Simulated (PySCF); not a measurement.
Which basis set comes closest?

Molecule: SMILES CC(C)(C)S(=O)(=O)O, C₄H₁₀O₃S.

Geometry (Å), atoms numbered from 1 in this order:
```xyz
18

C    -0.0287    0.4873    1.2056
C    -0.2842    0.1648   -0.2602
C    -1.6274   -0.5353   -0.4589
C    -0.1480    1.3882   -1.1574
S     0.9589   -1.0568   -0.7914
O     0.9965   -2.1606    0.1599
O     0.8087   -1.2901   -2.2125
O     2.3531   -0.2315   -0.5859
H    -0.7951    1.1949    1.5565
H    -0.0806   -0.4187    1.8255
H     0.9552    0.9583    1.3443
H    -2.4347    0.1472   -0.1534
H    -1.7784   -0.8058   -1.5134
H    -1.6932   -1.4480    0.1507
H    -0.9182    2.1234   -0.8786
H     0.8389    1.8587   -1.0440
H    -0.2867    1.1184   -2.2135
H     2.8186   -0.6640    0.1463
```

Geometry PBE0-D3(BJ)/def2-SVP throughout; GIAO in PySCF 2.14, gas phase, one conformer, non-relativistic; equivalent atoms averaged; functional PBE0.

Reference values (measured; solution, not stated per compound (mostly CDCl3 or CCl4); Pretsch, Buehlmann, Badertscher, Structure Determination of Organic Compounds, 4th ed. (2009)): δ(C2) = 55.9 ppm, δ(C1/C3/C4) = 25.0 ppm. Computed shifts are taken against TMS, calculated as an isolated molecule at each level.

How do the basis sets STO-3G, pcSseg-0, 6-31G, 6-31G*, cc-pVDZ, def2-SVP, pcSseg-1, aug-cc-pVDZ, 6-311+G(2d,p), def2-TZVP perform against the reference? Times are CPU seconds on shared hosts with different chips, so compare them loosely.

Answers


```
    basis set  functions    C2  C1/C3/C4  mean abs. error C  core-s
       STO-3G         54  44.5      23.9                6.2     5.3
     pcSseg-0         96  72.1      26.7                8.9     9.2
        6-31G         96  69.0      24.2                7.0      11
       6-31G*        136  59.6      23.3                2.7      16
      cc-pVDZ        166  65.8      24.4                5.2      21
     def2-SVP        166  62.8      23.6                4.1      19
     pcSseg-1        193  65.3      24.7                4.8      26
  aug-cc-pVDZ        278  67.3      23.1                6.6      46
6-311+G(2d,p)        284  66.5      24.0                5.8      48
    def2-TZVP        314  65.7      24.6                5.1      56
```

For 13C the closest is 6-31G* (2.7 ppm) and the furthest pcSseg-0 (8.9 ppm). Where a smaller basis beats a larger one, errors probably cancel. One molecule is a small sample, and vibrational and solvent effects are absent from the calculation.

A small basis that lands close on one nucleus may do so by chance; judge by the trend and by all nuclei.
